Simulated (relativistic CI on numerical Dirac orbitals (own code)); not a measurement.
Radial Dirac CI calculation of O II.

Command:

```sh
python run_levels.py task.json out
```

Input:

```
atom O  Z=8  charge=1  electrons=7
nucleus A=16  rms_radius_fm=2.6991
hamiltonian dirac-coulomb  breit=on  qed=on  c_scale=1
orbitals kli  potential=per-configuration
slater_scale 1
correlation none
mixing on
grid step=0.0125 r_max=34.5
scf mixing=0.4 start=thomas-fermi max_iterations=150 tolerance=2e-08 node_fill=0.05
configurations
  [He] 2s2 2p3
  [He] 2s 2p4
end
```

Output:

```
SCF 1: [He] 2s2 2p3
 iter      energy (Ha)   residual   last orbital (Ha)
    1       -72.065508   1.09e+00     -0.57875
    2       -74.098155   3.42e-01     -1.01255
    3       -74.281040   6.12e-02     -1.22233
    4       -74.287004   1.15e-02     -1.25425
    5       -74.287573   1.51e-03     -1.23865
    6       -74.287573   5.31e-04     -1.23683
    7       -74.287582   6.07e-05     -1.23756
    8       -74.287582   9.05e-07     -1.23747
    9       -74.287582   6.23e-07     -1.23747
   10       -74.287582   1.14e-08     -1.23747
SCF 2: [He] 2s 2p4
 iter      energy (Ha)   residual   last orbital (Ha)
    1       -71.180545   1.11e+00     -0.57875
    2       -73.495267   3.10e-01     -1.03792
    3       -73.647079   6.48e-02     -1.19532
    4       -73.654276   1.43e-02     -1.21356
    5       -73.655082   1.41e-03     -1.19125
    6       -73.655085   5.10e-04     -1.19034
    7       -73.655088   3.65e-05     -1.19104
    8       -73.655087   4.97e-06     -1.19099
    9       -73.655087   8.51e-07     -1.19098
   10       -73.655087   3.00e-09     -1.19098
orbital energies (Ha): 1s -20.0153  2s -1.8047  2p1/2 -1.2391  2p3/2 -1.2375
configuration averages (Ha): Dirac-Coulomb, Breit, QED
  2s2 2p3                        -74.287582    0.007429    0.004798
  2s 2p4                         -73.655087    0.007372    0.004655
levels: no., configuration, term, J, E (cm-1), weight
   1 2s2 2p3                4S*  3/2              0.0  1.00
   2 2s2 2p3                2D*  5/2          30004.9  1.00
   3 2s2 2p3                2D*  3/2          30026.2  1.00
   4 2s2 2p3                2P*  1/2          50046.0  1.00
   5 2s2 2p3                2P*  3/2          50050.4  1.00
   6 2s 2p4                 4P   5/2         121569.0  1.00
   7 2s 2p4                 4P   3/2         121731.3  1.00
   8 2s 2p4                 4P   1/2         121814.7  1.00
   9 2s 2p4                 2D   5/2         178727.7  1.00
  10 2s 2p4                 2D   3/2         178731.6  1.00
  11 2s 2p4                 2S   1/2         208590.9  1.00
  12 2s 2p4                 2P   3/2         233144.0  1.00
  13 2s 2p4                 2P   1/2         233329.8  1.00
lowest total energy -74.412147 Ha
end: converged
```

Against the reference input this run has: start potential thomas-fermi. The reference run ends at -74.412147 Ha with Breit and QED terms. The change (start potential thomas-fermi) leaves the energy and the levels as they were.

With so few configurations and no correlation, terms lie too far apart (by 10 to 50 % or more near neutrality), their order can be wrong, and levels of other configurations are missing.
